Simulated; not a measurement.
The gradient vanishes at this geometry of [HI2Si]+.

```xyz
4

I     -2.0447    -0.9749     0.0566
Si    -0.0050     0.1768    -0.0062
I      2.0946    -0.8636     0.0082
H     -0.0449     1.6617    -0.0586
```
Charge +1, spin multiplicity 1.

Task: Minimum or saddle, according to PBE/def2-TZVP with def2 ECPs, unrestricted as run?

Result: Minimum. Harmonic wavenumbers (cm⁻¹): 92, 331, 415, 492, 718, 2207. No other multiplicity that converged ends lower. At this point <S²> = 0.00. Spin–orbit coupling is left out, which matters for heavy atoms.
